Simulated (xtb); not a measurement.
C4H10Be, charge -1, doublet, at a GFN2-xTB geometry (such geometries of metal compounds can be far from the true shape) (a state made from the parent by changing its charge; the spin is typed, not shown lowest), atoms displaced at random by about 0.06 Å a coordinate; GFN2-xTB (xtb).

Starting point, a job that works:

The xtb input:
```
$ xtb mol.xyz --gfn 2 --chrg -1 --uhf 1 --opt --json

# file mol.xyz
15

Be     1.00719954     0.38369487    -0.33635926
C      1.35991031    -0.61433509     1.05363482
C      1.00701787    -1.91293504     0.32627655
H      0.88780153    -0.52988888     1.93322366
H      2.40741826    -0.76744454     1.54454720
H      1.55099120    -2.21177910    -0.51902308
H     -0.08922008    -1.88968840     0.15177026
H      1.14049807    -2.69950566     1.06588034
C     -0.98568228     0.48890899    -0.51641861
C     -1.58910081     1.87643339    -1.01105171
H     -1.39612961     0.30370856     0.51541687
H     -1.47776162    -0.19620542    -1.17070177
H     -1.20099215     2.05879028    -1.89855422
H     -1.21534970     2.71835538    -0.43316719
H     -2.76105677     1.95465364    -0.99606827
```

It converges to -14.36748 Eh.

Edit:
```diff
-$ xtb mol.xyz --gfn 2 --chrg -1 --uhf 1 --opt --json
+$ xtb mol.xyz --gfn 2 --chrg -1 --uhf 1 --opt --charge=0 --json
```

Q: What happens when this is run?

A: An option is misspelt. The program ignores the option; the run is otherwise unchanged.

Edit:
```diff
-$ xtb mol.xyz --gfn 2 --chrg -1 --uhf 1 --opt --json
+$ xtb mol.xyz --gfn 2 --chrg -1 --uhf 1 --opt --iterations 3 --json
```

Q: What does the program do after this edit?

A: --iterations 3 is too few SCF cycles. The run doesn't converge: `-1- scf: Self consistent charge iterator did not converge`.

Edit:
```diff
-$ xtb mol.xyz --gfn 2 --chrg -1 --uhf 1 --opt --json
+$ xtb mol.xyz --gfn 3 --chrg -1 --uhf 1 --opt --json
```

Q: What does the program do after this edit?

A: --gfn 3 names no method. The program accepts it and gives the same energy as the correct input, -14.36748 Eh, so here the slip does no harm.
